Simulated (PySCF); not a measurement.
Md (mendelevium, neutral): revPBE calculation

Configuration: [Rn] 5f13 7s2, 2F determinant. Calculation: PySCF 2.14, in cc-pVDZ-X2C (9s8p6d4f1g, 100 functions); scalar relativity by spin-free X2C-1e.

* Total energy: -35648.30 hartree
* One-electron energy: -48253.68 hartree
* Hartree (Coulomb) energy: 13190.34 hartree
* Exchange-correlation energy: -584.95 hartree
* ⟨S²⟩: 0.7508
* ⟨L²⟩: 12.030
* Sum of ⟨r⟩: 58.33 bohr
* Sum of ⟨r²⟩: 86.64 bohr²
* Traceless quadrupole moment −½Σ⟨3z² − r²⟩ along its main axis: 0.0609 e·bohr²
* Langevin diamagnetic susceptibility: -68.6 ×10⁻⁶ cm³/mol

```tsv
shell	electrons	mean orbital energy (eV)	spread (eV)	rms radius, mean of both spins (bohr)
1s α	1	-145273.1	0	0.0131
1s β	1	-145273.1	0	0.0131
2s α	1	-28169.3	0	0.0534
2s β	1	-28169.3	0	0.0534
2p α	3	-22823.8	0.145	0.0517
2p β	3	-22823.8	0.136	0.0517
3s α	1	-7318.7	0	0.137
3s β	1	-7318.6	0	0.137
3p α	3	-5858.6	0.683	0.144
3p β	3	-5858.4	0.517	0.144
3d α	5	-4655.7	0.554	0.133
3d β	5	-4655.6	0.457	0.133
4s α	1	-1960.0	0	0.292
4s β	1	-1959.9	0	0.292
4p α	3	-1481.3	1.063	0.318
4p β	3	-1481.2	0.979	0.318
4d α	5	-1028.8	0.992	0.332
4d β	5	-1028.7	0.925	0.332
4f α	7	-590.72	1.236	0.323
4f β	7	-590.58	1.028	0.323
5s α	1	-450.42	0	0.590
5s β	1	-449.97	0	0.590
5p α	3	-295.31	2.074	0.667
5p β	3	-294.74	1.467	0.667
5d α	5	-141.04	1.845	0.779
5d β	5	-140.39	1.342	0.779
6s α	1	-61.187	0	1.31
6s β	1	-60.638	0	1.31
6p α	3	-25.811	1.205	1.68
6p β	3	-25.429	0.749	1.68
5f α	7	-5.455	2.190	1.22
5f β	6	-4.817	1.587	1.22
7s α	1	-4.003	0	4.11
7s β	1	-3.965	0	4.11
```

Spin-orbit coupling, absent here, splits the open shell strongly.

Densities and radii are taken from the X2C orbitals without a picture-change correction, which distorts them close to the nucleus.
